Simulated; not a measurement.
Results of a calculation; reference values are marked as such.
Hs7+, 101 electrons, occupied as [Rn] 5f14 6d1 (the NIST ground configuration). Level of theory: Dirac Kohn-Sham, BLYP, spin-unpolarised, spherical densities, finite nucleus; open shells fill j = l - 1/2 first; Fermi nuclear charge, rms radius 5.97 fm (estimated from 0.836 A^(1/3) + 0.57 fm) (a radial shooting solver on a logarithmic mesh with Libxc functionals).

Normalised radial functions P(r) = r R(r) (large component), r in bohr:

r	6s1/2	5f5/2	5f7/2
0.0008425	0.1180	0.0000	0.0000
0.001133	0.1358	0.0000	0.0000
0.001523	0.1536	0.0000	0.0000
0.002048	0.1693	0.0000	0.0000
0.002753	0.1799	0.0000	0.0000
0.003701	0.1811	0.0000	0.0000
0.004976	0.1666	0.0001	0.0000
0.00669	0.1297	0.0001	0.0001
0.008995	0.0643	0.0004	0.0003
0.012	-0.0270	0.0010	0.0007
0.01613	-0.1375	0.0027	0.0021
0.02169	-0.2322	0.0072	0.0058
0.02916	-0.2559	0.0184	0.0155
0.0392	-0.1517	0.0447	0.0390
0.0527	0.0815	0.1011	0.0908
0.07085	0.3175	0.2084	0.1916
0.09526	0.3186	0.3788	0.3559
0.1281	-0.0386	0.5815	0.5576
0.1722	-0.4516	0.7015	0.6885
0.2315	-0.3382	0.5586	0.5701
0.3113	0.3400	0.0508	0.0901
0.4185	0.6898	-0.6588	-0.6082
0.5626	0.0386	-1.1721	-1.1378
0.7564	-0.9360	-1.2066	-1.2041
1.017	-1.2016	-0.8681	-0.8891
1.367	-0.7602	-0.4532	-0.4781
1.838	-0.2653	-0.1650	-0.1804
2.472	-0.0475	-0.0378	-0.0432
3.323	-0.0037	-0.0046	-0.0056
4.468	-0.0001	-0.0002	-0.0003

6s1/2: eigenvalue -190.72 eV, 5 radial nodes at r = 0.0111, 0.0481, 0.125, 0.272, 0.569 bohr, <r> = 1.02 bohr, 90 % of the charge inside 1.43 bohr. 5f5/2: eigenvalue -132.41 eV, 1 radial node at r = 0.318 bohr, <r> = 0.784 bohr, 90 % of the charge inside 1.19 bohr. 5f7/2: eigenvalue -127.85 eV, 1 radial node at r = 0.324 bohr, <r> = 0.802 bohr, 90 % of the charge inside 1.22 bohr.

Time and hardware: the run behind this took 0.19 s on one thread (processor not recorded).
